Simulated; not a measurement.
Isoelectronic series with 6 electrons, each ion in its NIST ground configuration. Calculated with a radial shooting solver on a logarithmic mesh with Libxc functionals: non-relativistic Kohn-Sham, PBE, spin-polarised, spherical densities, point nucleus; open shells are filled with parallel spins first (spin-orbit coupling, left out, can overturn this in heavy ions). Total energies (hartree) and screening constants sigma, defined by e = -(Z - sigma)^2 / (2 n^2) hartree:

| ion | configuration | E (hartree) | 2p up | 2s down |
|---|---|---|---|---|
| C | [He] 2s2 2p2 | -37.79369 | 4.661 | 4.132 |
| Si8+ | [He] 2s2 2p2 | -251.50366 | 4.180 | 3.829 |
| Ti16+ | [He] 2s2 2p2 | -657.29997 | 4.122 | 3.780 |
| Zn24+ | [He] 2s2 2p2 | -1255.10847 | 4.098 | 3.759 |
| Pd40+ | [He] 2s2 2p2 | -3026.73555 | 4.077 | 3.742 |
| Xe48+ | [He] 2s2 2p2 | -4200.55105 | 4.072 | 3.737 |
| Sm56+ | [He] 2s2 2p2 | -5566.3672 | 4.068 | 3.733 |
| Yb64+ | [He] 2s2 2p2 | -7124.1837 | 4.065 | 3.731 |
| Pt72+ | [He] 2s2 2p2 | -8874.0005 | 4.062 | 3.729 |
| Rn80+ | [He] 2s2 2p2 | -10815.8175 | 4.060 | 3.727 |
| Pu88+ | [He] 2s2 2p2 | -12949.6346 | 4.059 | 3.725 |
| No96+ | [He] 2s2 2p2 | -15275.4519 | 4.057 | 3.724 |
| Ds104+ | [He] 2s2 2p2 | -17793.2692 | 4.056 | 3.723 |

Estimate the row of Sr32+ ([He] 2s2 2p2).

Answer. E (hartree) -2044.92107; 2p up 4.085; 2s down 3.748.

Cost: 14 timed runs behind this needed 0.09 to 0.1 s of wall time each (median 0.09 s), on one thread (processor not recorded).
